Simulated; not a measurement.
Two isomers of C2H7AlOSi: A = `[CH2]1OC[SiH2][AlH]1`, B = `O[SiH]1C[CH2][AlH]1`.

Program: an electronic-structure code. Geometries: PBE0-D4/def2-TZVP. ΔE: electronic, gas phase. CCSD(T)/CBS adds triple-zeta CCSD(T) − MP2 to the extrapolated MP2 energy (def2 sets, frozen cores). DFT in def2-TZVPP. B3LYP here is the variant with VWN-RPA as its local correlation; programs differ in this. Each species was taken in one conformer, which may not be the lowest.

(1) Which isomer does CCSD(T)/CBS put lower? Give the gap. (Estimate.)

(2) Give E(B) − E(A) in kJ/mol with CCSD(T)/def2-SVP, B2PLYP, r2SCAN-D4, B3LYP, PBE-D4, LDA (SPW92), BLYP-D4. (An estimate is asked.)

(3) Does the order hold for the free energy at 298.15 K (harmonic terms from PBE0-D4)? (Estimate.)

Largest T1 diagnostic: 0.014.

Results:

(1) Computed: B, by 176.1 kJ/mol.

(2) The program gave: CCSD(T)/def2-SVP -139.3, B2PLYP -171.2, r2SCAN-D4 -164.9, B3LYP -163.4, PBE-D4 -155.8, LDA (SPW92) -153.8, BLYP-D4 -154.2. None reverses the order clearly.

(3) The program gave: Yes: G(B) − G(A) = -175.5 kJ/mol, for one conformer each.

Leaving LDA and LC-ωPBE aside and taking each functional with its dispersion term where it has one, the values, not all of them listed here, spread over 23.6 kJ/mol, from PBE-QIDH to revPBE-D4. From PBE to PBE0 (25 % exact exchange), in def2-TZVPP and without D4, E(B) − E(A) moves by −9.0 kJ/mol.

Wall times of runs on species here (12 atoms): revPBE-D4/def2-TZVPP single point (2 runs), 2.5 to 2.7 s each; LC-wPBE/def2-TZVPP single point (2 runs), 3.4 to 3.5 s each; r2SCAN-D4/def2-TZVPP single point (2 runs), 6.5 s each; PBE0-D4/def2-TZVP vibrational analysis (2 runs), 3.4 to 3.5 min each. They ran on 4 threads of Arm Neoverse V1 (where recorded). Some hosts were shared with other jobs. The program was a development build.
